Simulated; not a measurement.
```yaml
crystal:
  periodic: [false, false, false]
  atoms:
    - {symbol: C, position_ang: [-0.155857, -0.268180, -1.299840]}
    - {symbol: C, position_ang: [-0.492583, -0.345712, 0.163417]}
    - {symbol: F, position_ang: [-1.668665, 0.412793, 0.401482]}
    - {symbol: Ga, position_ang: [0.780172, 0.528404, 1.444407]}
    - {symbol: H, position_ang: [-0.988869, -0.621958, -1.915282]}
    - {symbol: H, position_ang: [0.088921, 0.752187, -1.603420]}
    - {symbol: H, position_ang: [0.711787, -0.900366, -1.512678]}
    - {symbol: H, position_ang: [-0.740293, -1.373108, 0.446011]}
    - {symbol: H, position_ang: [0.986836, -0.042701, 2.892065]}
    - {symbol: H, position_ang: [1.478561, 1.858650, 0.983829]}
basis:
  gaussian: {orbitals: LANL2DZ}
hamiltonian: {xc: {name: LC-wPBE}, pseudopotentials: {relativity: scalar}}
accuracy: high
```

```sh
$ dft run in.yaml --threads 4 --pin off --events-out ev --progress --plain --max-ram 10444MiB
```

(1) How does the program answer? (An estimate is asked.)

Results:

(1) Computed: The input was rejected before any iteration.
```
Error: <dir> can't be read: No such file or directory (os error 2)
```
